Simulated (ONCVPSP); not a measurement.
# Cutoff test, copper, ONCV

Cu, optimised norm-conserving Vanderbilt (ONCV), made with ONCVPSP 4.0.1 (PBE, scalar-relativistic). Core [Ne] 3s2, reference 3p6 3d10 4s1. Waves: 4s: rc 2.20 bohr, ncon 5, nbas 9, qcut 2.5 1/bohr, 2 projectors, debl 2.2 Ha; 3p: rc 1.05 bohr, ncon 4, nbas 7, qcut 15.3 1/bohr, 2 projectors, debl 1.4 Ha; 3d: rc 0.80 bohr, ncon 5, nbas 8, qcut 12.2 1/bohr, local. Local part: the d channel. Core correction: Teter function, fcfact 6, rcfact 1.5.

In the p channel the program set the typed energies aside and used -2.651, 0.250 Ha.

For each optimised wave give the share of its norm inside rc, the residual kinetic energy above qcut (Ha) and the cutoffs (Ha) for errors of 10, 1, 0.1 and 0.01 mHa per electron.

| wave | norm inside rc | residual KE | 10 mHa | 1 mHa | 0.1 mHa | 0.01 mHa |
| --- | --- | --- | --- | --- | --- | --- |
| 4s | 0.309 | 6.5e-03 | 2.6 | 12.5 | 40.7 | 47.3 |
| s projector 2 | 0.135 | 1.6e-01 | 7.2 | 23.6 | 46.2 | 53.9 |
| 3p | 0.847 | 6.2e-08 | 36.8 | 46.6 | 55.2 | 62.6 |
| p projector 2 | 0.034 | 2.6e-09 | 25.6 | 36.9 | 45.9 | 54.0 |
| 3d | 0.452 | 8.3e-02 | 253.7 | 332.9 | 375.6 | 690.5 |

The occupied waves need 333 Ha and 376 Ha for 1 and 0.1 mHa. Note: ghosts flagged at negative energy: s at -537.9 eV, p at -745.2 eV; GHOST(+) flagged for s at 43.0 eV. A true bound ghost makes a file unfit for plane-wave use. 1 of 4 tests not solved or not reliable.

Timing: the ONCVPSP run behind this took 3.1 s of wall time on one thread (processor not recorded).
